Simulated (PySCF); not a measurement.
Job file and geometry (Å, from GFN2-xTB) of an NMR shielding run on `InChI=1S/C3H14B3N3Si/c1-3-9-4-7-6(2)8-5-10-9/h4-5,7-8H,3,10H2,1-2H3`, GIAO PBE0/pcSseg-1 NMR shielding, non-relativistic, gas phase in PySCF 2.14.0, density-fitted response routines; density fitting, a coarse starting grid and PySCF grid level 2 are the driver's defaults:

```
$ OMP_NUM_THREADS=1 python probes_run.py task.json out

{"job": {"kind": "nmr", "xc": "PBE0", "basis": "pcSseg-1"}, "charge": 0, "multiplicity": 1}
C     -3.397543    -0.530309    -0.232063
C     -2.553414     0.737870    -0.308111
N     -1.143681     0.474159    -0.059960
B     -0.353623     0.140880    -1.170901
N      1.042788    -0.204417    -1.188143
B      2.175697    -0.228876    -0.352870
C      3.576696    -0.687014    -0.978291
N      2.221730     0.149133     1.039982
B      1.242117     0.475909     1.973928
Si    -0.668312     0.466761     1.630786
H     -3.327619    -0.967296     0.759722
H     -3.039885    -1.255725    -0.958743
H     -4.439240    -0.300964    -0.443607
H     -2.668531     1.185723    -1.299085
H     -2.916434     1.453919     0.433032
H     -0.876964     0.135273    -2.231091
H      1.295683    -0.480113    -2.126632
H      3.515233    -0.971610    -2.026726
H      3.986716    -1.540015    -0.437855
H      4.319241     0.107468    -0.904613
H      3.172386     0.145887     1.388367
H      1.621877     0.743873     3.060016
H     -1.393201    -0.673945     2.264972
H     -1.403453     1.643192     2.175441
```

Task: What does the program print?

Result: 
```
coarse grid: 20008 points
cycle   1  E = -650.4964386709  dE =  1.133e+00  |g| = 6.122e-01  |ddm| = 4.256e+00
cycle   2  E = -650.4573397344  dE =  3.910e-02  |g| = 7.568e-01  |ddm| = 1.136e+00
cycle   3  E = -650.5871523760  dE = -1.298e-01  |g| = 1.032e-01  |ddm| = 6.849e-01
cycle   4  E = -650.5893046107  dE = -2.152e-03  |g| = 3.711e-02  |ddm| = 9.903e-02
cycle   5  E = -650.5895904715  dE = -2.859e-04  |g| = 1.158e-02  |ddm| = 3.190e-02
cycle   6  E = -650.5896175954  dE = -2.712e-05  |g| = 3.582e-03  |ddm| = 1.014e-02
cycle   7  E = -650.5896204157  dE = -2.820e-06  |g| = 5.954e-04  |ddm| = 3.110e-03
final grid: 187360 points
cycle   8  E = -650.6369178739  dE = -5.848e-05  |g| = 1.085e-02  |ddm| = 3.708e-02
cycle   9  E = -650.6369020364  dE =  1.584e-05  |g| = 1.388e-02  |ddm| = 1.984e-02
cycle  10  E = -650.6369455365  dE = -4.350e-05  |g| = 1.519e-03  |ddm| = 1.101e-02
cycle  11  E = -650.6369460571  dE = -5.206e-07  |g| = 3.042e-04  |ddm| = 1.220e-03
cycle  12  E = -650.6369460733  dE = -1.620e-08  |g| = 1.279e-04  |ddm| = 2.740e-04
cycle  13  E = -650.6369460767  dE = -3.442e-09  |g| = 3.286e-05  |ddm| = 1.127e-04
cycle  14  E = -650.6369460769  dE = -2.346e-10  |g| = 9.283e-06  |ddm| = 3.119e-05
converged SCF energy = -650.6369460769

GIAO shielding tensors (ppm)
atom      isotropic    diamagn.    paramagn.     s11        s22        s33       span
  0 C      167.402     247.486     -80.084    143.989    173.038    185.180     41.191
  1 C      133.248     240.708    -107.460    111.499    117.713    170.532     59.032
  2 N      160.937     330.335    -169.398     64.303    184.412    234.097    169.793
  3 B       69.802     199.792    -129.990     35.376     76.921     97.109     61.734
  4 N      130.330     322.765    -192.435     -0.190    189.679    201.501    201.691
  5 B       65.941     192.042    -126.101     36.018     58.465    103.339     67.321
  6 C      178.274     253.334     -75.060    161.041    177.132    196.649     35.609
  7 N       80.657     320.860    -240.204    -76.750     94.852    223.868    300.618
  8 B       47.908     202.025    -154.117     -9.859     30.959    122.626    132.485
  9 Si     395.037     884.440    -489.403    306.987    392.917    485.207    178.220
 10 H       29.900      30.157      -0.257     25.187     30.077     34.437      9.250
 11 H       30.806      30.377       0.429     27.001     29.749     35.668      8.667
 12 H       30.769      26.796       3.973     26.600     27.470     38.238     11.638
 13 H       28.123      29.920      -1.797     23.315     27.866     33.187      9.872
 14 H       28.725      30.213      -1.488     24.375     28.799     33.001      8.626
 15 H       27.305      33.760      -6.455     23.999     27.500     30.415      6.415
 16 H       26.730      33.295      -6.565     20.199     29.289     30.702     10.503
 17 H       31.745      30.569       1.176     27.310     30.550     37.374     10.065
 18 H       31.123      29.702       1.421     27.505     29.121     36.745      9.240
 19 H       31.156      28.925       2.231     27.489     29.087     36.893      9.403
 20 H       24.665      29.807      -5.142     19.901     25.556     28.538      8.637
 21 H       25.688      30.391      -4.703     23.804     25.627     27.634      3.830
 22 H       26.334      31.688      -5.353     22.573     25.706     30.724      8.151
 23 H       26.748      31.560      -4.812     23.321     25.564     31.360      8.040
```

Size and cost of the density-fitted run: 247 basis functions, 59 s wall time on 1 thread of an Arm Neoverse V1, shared host; peak memory 1.1 GiB.
